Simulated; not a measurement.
The numbers below are computed, except where a source is named.
All-electron atom: Nd V in [Xe] 4f2 (the NIST ground configuration). Code: a radial shooting solver on a logarithmic mesh with Libxc functionals. Model: scalar-relativistic Kohn-Sham, PBE, spin-polarised, spherical densities, finite nucleus; open shells are filled with parallel spins first (spin-orbit coupling, left out, can overturn this in heavy ions); Fermi nuclear charge, rms radius 4.9123 fm.

Local quantities along the radius. ELF = 1/(1 + alpha^2) is the electron localisation function; alpha = (tau - tau_W)/tau_unif compares the Pauli kinetic energy density with that of the uniform gas (summed over spins). tau is taken from the large components.

| r (bohr) | ELF | alpha |
|---|---|---|
| 0.002278 | 0.999 | 0.02744 |
| 0.003014 | 0.999 | 0.03085 |
| 0.004019 | 0.999 | 0.03664 |
| 0.005361 | 0.998 | 0.04649 |
| 0.007093 | 0.996 | 0.06342 |
| 0.009461 | 0.991 | 0.09670 |
| 0.01252 | 0.974 | 0.1643 |
| 0.0167 | 0.905 | 0.3239 |
| 0.02227 | 0.675 | 0.6940 |
| 0.02946 | 0.383 | 1.269 |
| 0.0393 | 0.349 | 1.365 |
| 0.05199 | 0.575 | 0.8591 |
| 0.06935 | 0.743 | 0.5879 |
| 0.09249 | 0.636 | 0.7561 |
| 0.1224 | 0.355 | 1.347 |
| 0.1632 | 0.471 | 1.060 |
| 0.2177 | 0.740 | 0.5921 |
| 0.288 | 0.617 | 0.7871 |
| 0.3842 | 0.204 | 1.976 |
| 0.5083 | 0.603 | 0.8108 |
| 0.678 | 0.726 | 0.6145 |
| 0.9043 | 0.374 | 1.293 |
| 1.196 | 0.378 | 1.284 |
| 1.596 | 0.753 | 0.5725 |
| 2.128 | 0.690 | 0.6703 |
| 2.816 | 0.232 | 1.821 |
| 3.756 | 0.008 | 10.86 |
| 4.97 | 0.000 | 154.0 |

On this mesh the ELF has minima near r = 0.034, 0.14, 0.38, 1.0 bohr, which separate the shells, and maxima near 0.069 (0.74), 0.25 (0.75), 0.59 (0.74), 1.8 (0.77).

The calculation behind this took 0.36 s on one thread of Intel Xeon Platinum 8259CL. The host was shared, so the time is rough.
